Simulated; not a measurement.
Two isomers of C2H5AlO2: A = `C=[CH][Al]([OH])[OH]`, B = `C=C[O][AlH][OH]`.

Isolated molecules relaxed with PBE0-D4/def2-TZVP; ΔE leaves out vibrations. CCSD(T)/CBS is the MP2 limit (def2-TZVPP, def2-QZVPP) plus CCSD(T) − MP2 in def2-TZVPP, frozen cores. DFT in def2-TZVPP. B3LYP here is the variant with VWN-RPA as its local correlation; programs differ in this. Each species was taken in one conformer, which may not be the lowest.

Question: Which isomer does CCSD(T)/CBS put lower? Give the gap. (Estimate.)

Answer: Computed: A, by 71.8 kJ/mol.

Question: Give E(B) − E(A) in kJ/mol with B3LYP-D4, ωB97M-V, B3LYP, HF/def2-TZVPP, PBE-D4, CCSD/def2-TZVPP, MP2/def2-TZVPP. (An estimate is asked.)

Answer: the program gave: B3LYP-D4 59.9, ωB97M-V 64.3, B3LYP 59.6, HF/def2-TZVPP 58.1, PBE-D4 58.4, CCSD/def2-TZVPP 68.8, MP2/def2-TZVPP 73.1. None reverses the order clearly.

Largest T1 diagnostic: 0.013.

In def2-TZVPP, CCSD(T) changes the Hartree–Fock value by +11.0 kJ/mol (the triples alone add +0.2 kJ/mol) and MP2 changes it by +15.0 kJ/mol.

Wall-clock times of runs on species here (10 atoms): PBE-D4/def2-TZVPP single point (2 runs), 2.2 to 2.6 s each; CCSD(T)/def2-TZVPP single point (2 runs), 1.8 to 1.9 min each. They ran on 4 threads of Arm Neoverse V1. The hosts were shared with other jobs. The program was a development build.
